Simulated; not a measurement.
Start from `O=C=[N][Ga]([N]=C=O)[N]=C=O` and change one element to get `O=C=NB(N=C=O)N=C=O`.

PBE0-D4/def2-TZVP geometries, multiplicity 1. Each molecule was computed in one conformer, which needn't be the lowest.

Scalar relativity is left out up to krypton.

| property | `O=C=[N][Ga]([N]=C=O)[N]=C=O` |
| --- | --- |
| HOMO–LUMO gap (ωB97M-V/def2-TZVPP) / eV | 11.36 |
| HOMO energy (PBE/def2-TZVPP) / eV | -7.75 |
| HOMO energy (B3LYP/def2-TZVPP) / eV | -8.91 |
| LUMO energy (B3LYP/def2-TZVPP) / eV | -2.10 |
| HOMO–LUMO gap (PBE/def2-TZVPP) / eV | 5.14 |
| LUMO energy (ωB97M-V/def2-TZVPP) / eV | -0.03 |

Problem. What does the change do to each property? (Best estimate.)

Solution. The calculation gave: 
```
                               property  `O=C=NB(N=C=O)N=C=O`  shift
HOMO–LUMO gap (ωB97M-V/def2-TZVPP) / eV                 11.58   0.22
      HOMO energy (PBE/def2-TZVPP) / eV                 -7.70   0.05
    HOMO energy (B3LYP/def2-TZVPP) / eV                 -8.90   0.01
    LUMO energy (B3LYP/def2-TZVPP) / eV                 -2.12  -0.02
    HOMO–LUMO gap (PBE/def2-TZVPP) / eV                  4.92  -0.22
  LUMO energy (ωB97M-V/def2-TZVPP) / eV                  0.17   0.20
```

B3LYP here is the variant with VWN-RPA as its local correlation; programs differ in this.

Positive LUMOs are unbound, so they and the gaps depend on the basis.

Wall-clock times of runs on species here (10 atoms): PBE0-D4/def2-TZVPP single point (2 runs), 1.7 to 7.5 s each; B97M-V/def2-TZVPP single point (2 runs), 2.3 to 7.5 s each; PBE0-D4/def2-TZVP relaxation (2 runs), 14 to 58 s each; PBE0-D4/def2-TZVP vibrational analysis (2 runs), 84 s to 3.5 min each. They ran on one NVIDIA H100 GPU, with 2 threads of AMD EPYC 7R13. The hosts and some GPUs were shared with other jobs. The program was a development build.
